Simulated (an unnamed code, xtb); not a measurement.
**Isomers of C3H3F3O2 in order of energy**

8 gas-phase structures of C3H3F3O2, from a drawn sample of its isomers (lower ones may exist). Each was relaxed with GFN2-xTB; where two conformers were screened, the lower at r2SCAN-D4/def2-SVP is listed:

A. `O=C(O)CC(F)(F)F`, a singlet
B. `F[C@@H]1COC(F)(F)O1`, a singlet
C. `CC(=O)OC(F)(F)F`, a singlet
D. `O=COCC(F)(F)F`, a singlet
E. `F[C@@H]1OCC(F)(F)O1`, a singlet
F. `O=CCOC(F)(F)F`, a singlet
G. `FC1O[C@@H](F)[C@H](F)O1`, a singlet
H. `COC(=O)C(F)(F)F`, a singlet

Task: Estimate their order in r2SCAN-D4/def2-SVP energy at these geometries, lowest first.

Result: Calculated order at r2SCAN-D4/def2-SVP: A (0.0), C (14.6), D (64.5), H (78.7), B (82.1), E (86.0), G (113.7), F (118.4) kJ/mol. Less than 1 kcal/mol parts H and B; B and E, so the order within those pairs means little.

Energies above the lowest of each column, in kJ/mol; the last columns are at PBE-D3(BJ)/def2-SVP geometries and were run for some of them only (a dash: not run or not comparable):

| structure | GFN2-xTB | HF/STO-3G | r2SCAN-D4/def2-SVP | PBE-D3(BJ)/def2-SVP | CCSD(T)/def2-SVP + ΔMP2/def2-TZVPP |
| --- | --- | --- | --- | --- | --- |
| A | 33.4 | 114.3 | 0.0 | 0.0 | 0.0 |
| C | 11.4 | 69.1 | 14.6 | 16.8 | 23.6 |
| D | 80.4 | 140.7 | 64.5 | 60.6 | 61.7 |
| H | 90.6 | 141.3 | 78.7 | 76.3 | – |
| B | 0.0 | 0.0 | 82.1 | 80.7 | – |
| E | 9.4 | 7.6 | 86.0 | – | – |
| G | 27.8 | 40.4 | 113.7 | – | – |
| F | 109.9 | 162.1 | 118.4 | – | – |

CCSD(T)/def2-SVP + ΔMP2/def2-TZVPP puts A lowest of those it was run on; GFN2-xTB picks B, HF/STO-3G picks B. Flexible structures stand in one conformer each, not always the lowest. Frequencies (GFN2-xTB) were run for A, C, D alone. ΔMP2 is the change of the MP2 energy from the smaller to the larger basis.

Over these structures GFN2-xTB departs from r2SCAN-D4/def2-SVP by 42.8 kJ/mol on average once a common shift is removed. The r2SCAN-D4/def2-SVP energy: about 4.8 s on a shared host (unnamed code).

Hardware for the timed runs behind this: 2 threads of Arm Neoverse N1. The machines were shared with other jobs. The unnamed code was a development build.
